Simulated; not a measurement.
All-electron atom: the astatine ion At68+ in [Ne] 3s2 3p5. All-electron calculation, non-relativistic Kohn-Sham, LDA (Slater exchange, Perdew-Wang correlation), spin-unpolarised, spherical densities, point nucleus; relativity is left out, which matters for an element this heavy. Program: a radial shooting solver on a logarithmic mesh with Libxc functionals.

Unscreened Slater integrals over Kohn-Sham orbitals (cm^-1). Empty in this configuration: 3d.

\begin{tabular}{lr}
integral & value \\ \hline
F0(3p,3p) & 1203300 \\
F2(3p,3p) & 605190 \\
F0(3p,3s) & 1162900 \\
G1(3p,3s) & 734120 \\
F0(3p,2p) & 1582700 \\
F2(3p,2p) & 417470 \\
G0(3p,2p) & 162290 \\
G2(3p,2p) & 182100 \\
F0(3p,2s) & 1523800 \\
G1(3p,2s) & 134070 \\
F0(3p,3d) & 1279400 \\
F2(3p,3d) & 608120 \\
G1(3p,3d) & 608290 \\
G3(3p,3d) & 418460 \\
F0(3s,3s) & 1130600 \\
F0(3s,2p) & 1480500 \\
G1(3s,2p) & 155940 \\
F0(3s,2s) & 1440300 \\
G0(3s,2s) & 123430 \\
F0(3s,3d) & 1230400 \\
G2(3s,3d) & 424610 \\
F0(2p,2p) & 3197900 \\
F2(2p,2p) & 1537000 \\
F0(2p,2s) & 2875900 \\
G1(2p,2s) & 1591000 \\
F0(2p,3d) & 1765800 \\
F2(2p,3d) & 578540 \\
G1(2p,3d) & 562400 \\
G3(2p,3d) & 326440 \\
F0(2s,2s) & 2678400 \\
F0(2s,3d) & 1729900 \\
G2(2s,3d) & 546610 \\
F0(3d,3d) & 1412300 \\
F2(3d,3d) & 738370 \\
F4(3d,3d) & 479720 \\
\end{tabular}

Derived for the open shells (J is the average intra-shell exchange parameter used in DFT+U). 3p: J = F2/5 = 121000 cm^-1.

Run time: the run behind this took 0.06 s of wall time on one thread (processor not recorded).
